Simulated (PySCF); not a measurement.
## A run, input to output

The script drives PySCF SCF with an in-house response code with single-precision fitted integrals, so total energies wander by about 1e-6 Eh between cycles (the fitting error itself is about 1e-3 Eh and cancels in differences); atoms count from 0. Kgrid is the grid level of the response kernel; vcut the energy (Eh) above which virtual orbitals leave the response; delta the states run by ΔSCF (the anion only where the lumo is low enough to bind); pop asks for populations, which are stored and not printed; grid is the SCF grid level (2 if not given).

The basis has no diffuse functions, so the polarisability comes out too low.

Job and coordinates (Å):

```
{"job": {"kind": "uv", "basis": "6-31G*", "grid": 1, "kgrid": 0, "vcut": null, "nstates": 5, "ntriplets": 2, "tda": false, "delta": ["ip_vertical"], "pop": false, "xc": "PBE"}, "charge": 0, "multiplicity": 1}
B      3.346203     0.193812    -1.449015
C      4.271714    -0.291932    -0.297922
C      3.897925    -1.254044     0.647204
C      4.768195    -1.679438     1.633366
C      6.042587    -1.143338     1.716180
C      6.439424    -0.183671     0.799247
C      5.570434     0.223671    -0.194078
C      1.817807     0.196313    -1.388629
C      0.953379     0.480291    -2.432781
C     -0.396941     0.462775    -2.086946
C     -0.635606     0.166554    -0.757770
B     -1.990789     0.114373    -0.029526
C     -3.203780     0.898457    -0.627327
C     -3.044733     2.153915    -1.223136
C     -4.118551     2.844394    -1.752843
C     -5.388405     2.292500    -1.710870
C     -5.573132     1.048274    -1.131873
C     -4.497117     0.367906    -0.593342
C     -2.144370    -0.690016     1.268927
C     -1.401937    -1.749550     1.738622
C     -1.829241    -2.252924     2.977752
C     -2.898623    -1.568462     3.471695
S     -3.410772    -0.322838     2.417266
S      0.879060    -0.105502     0.046133
H      3.837049     0.602102    -2.434622
H      2.912352    -1.692944     0.592921
H      4.454395    -2.432877     2.341791
H      6.725413    -1.477207     2.484353
H      7.432612     0.238537     0.856071
H      5.893574     0.968351    -0.907423
H      1.310335     0.696591    -3.425025
H     -1.197685     0.649482    -2.781782
H     -2.060229     2.599517    -1.254583
H     -3.967124     3.814954    -2.204038
H     -6.228716     2.829524    -2.126943
H     -6.560143     0.609378    -1.098445
H     -4.654713    -0.606900    -0.154277
H     -0.578805    -2.170210     1.188968
H     -1.365122    -3.080906     3.483803
H     -3.415924    -1.725091     4.397988
```

Command:

```bash
OMP_NUM_THREADS=1 python large_run.py task.json out
```

Q: What does the program print?

A: 
```
start: PBE on a coarse grid of 35166 points
cycle   1  E = -1616.4250617692  dE =  3.727e+00  |g| = 9.297e-01  |ddm| = 7.155e+00
cycle   2  E = -1616.0590937162  dE =  3.660e-01  |g| = 1.442e+00  |ddm| = 3.049e+00
cycle   3  E = -1616.6422136401  dE = -5.831e-01  |g| = 3.633e-01  |ddm| = 2.304e+00
cycle   4  E = -1616.6807910481  dE = -3.858e-02  |g| = 1.301e-01  |ddm| = 6.085e-01
cycle   5  E = -1616.6837145384  dE = -2.923e-03  |g| = 8.137e-02  |ddm| = 2.203e-01
cycle   6  E = -1616.6854865337  dE = -1.772e-03  |g| = 3.201e-02  |ddm| = 1.250e-01
cycle   7  E = -1616.6857726822  dE = -2.861e-04  |g| = 7.795e-03  |ddm| = 3.935e-02
final grid: 152393 points
cycle   8  E = -1616.3887091283  dE =  6.716e-05  |g| = 3.316e-02  |ddm| = 8.330e-02
cycle   9  E = -1616.3875644100  dE =  1.145e-03  |g| = 6.947e-02  |ddm| = 1.215e-01
cycle  10  E = -1616.3889707679  dE = -1.406e-03  |g| = 1.410e-02  |ddm| = 9.362e-02
cycle  11  E = -1616.3890269310  dE = -5.616e-05  |g| = 3.907e-03  |ddm| = 1.927e-02
cycle  12  E = -1616.3890303319  dE = -3.401e-06  |g| = 1.554e-03  |ddm| = 5.962e-03
cycle  13  E = -1616.3890305346  dE = -2.026e-07  |g| = 3.831e-04  |ddm| = 2.022e-03
cycle  14  E = -1616.3890324513  dE = -1.917e-06  |g| = 1.082e-04  |ddm| = 5.408e-04
cycle  15  E = -1616.3890328289  dE = -3.776e-07  |g| = 5.526e-05  |ddm| = 1.926e-04
converged SCF energy = -1616.3890328289

Static polarisability (au): isotropic 299.523, principal 132.696 316.908 448.965

Singlet excitations
state   eV       nm        f      main configurations
  1   2.9975    413.6   0.13526   H->L 0.72, H-1->L 0.18
  2   3.1008    399.8   0.05299   H-2->L 0.66, H-1->L 0.29
  3   3.1611    392.2   0.31591   H-1->L 0.45, H-2->L 0.26, H->L 0.20
  4   3.1791    390.0   0.00159   H-3->L 0.56, H-4->L 0.41
  5   3.2866    377.2   0.00103   H-5->L 0.59, H-4->L 0.20, H-3->L 0.14

Triplet excitations (Tamm-Dancoff, eV): 2.5038 2.7848
```

The run took 2 min of wall time on 1 thread of Arm Neoverse N1 (shared host), peak memory 0.61 GiB.
